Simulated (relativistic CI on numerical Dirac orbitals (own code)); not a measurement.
Electric-dipole lines of Bk LXXX

Computed by Dirac-Coulomb-Breit CI, orbitals from a KLI potential per configuration, a model potential for QED, unscaled Slater integrals (own radial code, finite nucleus).

Configuration list (outside the closed core [Ne]): 3s2 3p6, 3s2 3p5 3d, 3s 3p6 3d, 3s2 3p5 4s, 3s2 3p5 4p, 3s2 3p5 4d, 3s2 3p5 4f, 3s 3p6 4s, 3s 3p6 4p, 3p6 3d 4p, 3s 3p6 4d, 3s 3p6 4f, 3s2 3p5 5s, 3s2 3p5 5p, 3s2 3p5 5d, 3s2 3p5 5f, 3s2 3p5 5g, 3s 3p6 5s, 3s2 3p5 6s, 3s 3p6 5p, 3s2 3p5 6p, 3s2 3p5 6d, 3p6 3d2, 3p5 3d3, 3p5 3d2 4s, 3p5 3d2 4p, 3p5 3d2 4d, 3p5 3d2 4f, 3p6 3d 4s, 3p5 3d 4s2, 3p5 3d 4s 4p, 3p5 3d 4s 4d, 3p5 3d 4s 4f. Double excitations out of closed p, d and f shells are left out; levels of such configurations are missing from the list, as are those of other unlisted configurations, and high levels can miss mixing partners. These lack a partner that the ground configuration has and come out too high: 3s2 3p5 5s, 3s2 3p5 5p, 3s2 3p5 5d, 3s2 3p5 5f, 3s2 3p5 5g.

```
λ vac (Å)                  Lower                   Upper   A (s⁻¹)        gf  Branching (%)
   2.3399       3s2 3p6 1S_0 [1]  3s2 3p5 4d 1P°_1 [109]  6.78e+14  1.67e+00           99.9
   2.4387  3s2 3p5 3d 3F°_2 [10]   3s2 3p5 4f 3G_3 [177]  6.62e+14  4.13e+00           93.7
   2.4421    3s 3p6 3d 3D_1 [14]   3s 3p6 4f 3F°_2 [189]  5.95e+14  2.66e+00           78.7
   2.4440   3s2 3p5 3d 3P°_1 [3]   3s2 3p5 4f 3D_2 [117]  4.06e+14  1.82e+00           56.6
   2.4455    3s 3p6 3d 3D_2 [15]   3s 3p6 4f 3F°_3 [190]  6.55e+14  4.11e+00           85.9
   2.4458   3s2 3p5 3d 3D°_2 [5]   3s2 3p5 4f 3F_3 [118]  5.26e+14  3.30e+00           74.3
   2.4461   3s2 3p5 3d 3F°_3 [4]   3s2 3p5 4f 3G_4 [116]  6.56e+14  5.30e+00           93.5
   2.4600  3s2 3p5 3d 3D°_1 [11]   3s2 3p5 4f 3F_2 [178]  5.78e+14  2.62e+00           82.7
   2.5562  3s2 3p5 3d 3P°_2 [12]   3s2 3p5 4f 3D_3 [179]  6.45e+14  4.42e+00           95.0
   2.5582  3s2 3p5 3d 3F°_3 [13]   3s2 3p5 4f 3G_4 [180]  6.70e+14  5.91e+00          100.0
   2.5583    3s 3p6 3d 3D_3 [16]   3s 3p6 4f 3F°_4 [191]  6.72e+14  5.93e+00           92.3
   2.5599   3s2 3p5 3d 3F°_4 [6]   3s2 3p5 4f 3G_5 [119]  6.68e+14  7.22e+00          100.0
   2.5604   3s2 3p5 3d 1D°_2 [7]   3s2 3p5 4f 1F_3 [120]  5.58e+14  3.84e+00           82.0
   2.5649   3s2 3p5 3d 3D°_3 [8]   3s2 3p5 4f 3F_4 [121]  5.98e+14  5.31e+00           89.2
   2.5653    3s 3p6 3d 1D_2 [17]   3s 3p6 4f 1F°_3 [192]  6.42e+14  4.43e+00           89.2
   2.5843   3s2 3p5 3d 1P°_1 [9]   3s2 3p5 4f 1D_2 [122]  5.38e+14  2.69e+00           81.0
   6.0412  3s2 3p5 4f 3G_5 [119]  3s2 3p5 5g 3H°_6 [217]  1.83e+14  1.30e+01           98.1
   7.1380       3s2 3p6 1S_0 [1]   3s2 3p5 3d 3D°_1 [11]  3.56e+13  8.15e-01           99.9
   7.3845   3s2 3p5 3d 3F°_3 [4]     3s 3p6 3d 3D_2 [15]  4.00e+13  1.63e+00           70.1
   7.3883   3s2 3p5 3d 3F°_4 [6]     3s 3p6 3d 3D_3 [16]  3.66e+13  2.10e+00           64.9
```

Terms are leading LS components. Brackets give the number of a level in order of energy, since labels repeat. The list gives strong lines, with weight on those to low levels, without lines whose two gauges differ by over a factor of 2.5, among the lowest 400 of 2050 levels, so that lines to higher ones, which can be the strongest, are missing. Levels whose partners in the same complex of configurations lie outside the list can be far off, and so can their lines. Rates are taken at the computed energies, electric ones in the length gauge.

At this charge energies of transitions that change n are usually good to better than 1 %, and those within a shell (Δn = 0) to a few per cent.

Question: From the table, what is the radiative lifetime of 3s2 3p5 4d 1P°_1?

Answer: The listed rates from this level add up to about 6.78e+14 s⁻¹, 100 % of its decay; with all channels τ = 1.47e-15 s.

LS names give the leading component of a level, which can be under half, so a name can repeat, a term be missing and a line seem to break the LS rules.

Cost: the run behind this took 6.5 s of wall time on one thread of AMD EPYC 7R43 (Zen 3). The host was shared, so the time is rough.
